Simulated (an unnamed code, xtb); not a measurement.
**Two isomers of CH2BrClFGa**

We compare X, `F[CH2][Ga]([Cl])[Br]`, a singlet, with Y, `[F][Ga]([Br])[CH2]Cl`, a singlet. Both are isolated molecules in the gas phase, relaxed with PBE0-D3(BJ)/pcseg-1; the shapes shown needn't be the lowest conformers.

X (Å):

```xyz
7

C    -0.8402    3.3923   -0.4759
Br    2.7315    3.7656   -1.3706
Cl    1.6565    2.5432    2.0290
F    -1.6951    3.0208    0.5419
Ga    1.0486    3.2204    0.0929
H    -1.0498    4.4322   -0.7599
H    -1.0245    2.7545   -1.3508
```

Y (Å):

```xyz
7

C     0.2150   -0.3028   -1.1832
Br    0.8147    3.4484   -0.9069
Cl    1.9032   -0.3612   -1.7497
F    -2.0553    1.7095   -0.1773
Ga   -0.3864    1.5222   -0.7533
H    -0.4289   -0.7246   -1.9623
H     0.1235   -0.9355   -0.2940
```

Question: Estimate which is lower in electronic energy at CCSD(T)/def2-SVP + ΔMP2/def2-TZVPP, and by roughly how much.

Answer: Not settled: CCSD(T)/def2-SVP + ΔMP2/def2-TZVPP gives E(Y) − E(X) = −5.40 kJ/mol, but this leans on the basis-set step: CCSD(T) alone gives +0.38 kJ/mol.

The same difference at several levels:

```csv
level,geometry,E(Y) − E(X) (kJ/mol),departure from the last row (kJ/mol),"job, with rough time for the two"
PBE0-D3(BJ)/pcseg-1,PBE0-D3(BJ)/pcseg-1,+6.49,+11.89,"optimisation, 1.7 min"
HF/def2-SVP,PBE0-D3(BJ)/pcseg-1,+19.55,+24.95,part of the CCSD(T) run
MP2/def2-SVP,PBE0-D3(BJ)/pcseg-1,−6.29,−0.89,part of the CCSD(T) run
CCSD(T)/def2-SVP,PBE0-D3(BJ)/pcseg-1,+0.38,+5.78,single point
CCSD(T)/def2-SVP + ΔMP2/def2-TZVPP,PBE0-D3(BJ)/pcseg-1,−5.40,,"single point, 34 s"
```

As drawn, Y has 1 F–Ga, 1 C–Cl in place of 1 C–F, 1 Cl–Ga.

PBE0-D3(BJ)/pcseg-1, HF/def2-SVP put the two in the other order. CCSD(T)/def2-SVP finds them nearly level. The largest departure from CCSD(T)/def2-SVP + ΔMP2/def2-TZVPP is that of HF/def2-SVP, 24.95 kJ/mol. Levels run at GFN2-xTB geometries aren't shown. The last row adds to CCSD(T) the change of the MP2 difference between the two basis sets, here −5.78 kJ/mol.

With harmonic frequencies from PBE0-D3(BJ)/pcseg-1 (ideal gas, rigid rotor, one conformer each, 298.15 K, 1 atm): on the last row, ΔE + ΔZPE = −7.29 kJ/mol. A mode under 50 cm⁻¹ makes harmonic enthalpies and free energies unreliable, so none is given.

The correlated steps freeze 25 core orbitals; the filled d shell of Br and Ga is correlated, in a basis made for valence electrons. Programs: unnamed code; the last row on 2 threads of Intel(R) Xeon(R) 6975P-C (Granite Rapids) on a shared host.

Timing: 14 timed runs behind this (inputs of 7 atoms), on 2 threads of Intel Xeon 6975P-C (Granite Rapids). The machines were shared, and the unnamed code was a development build.
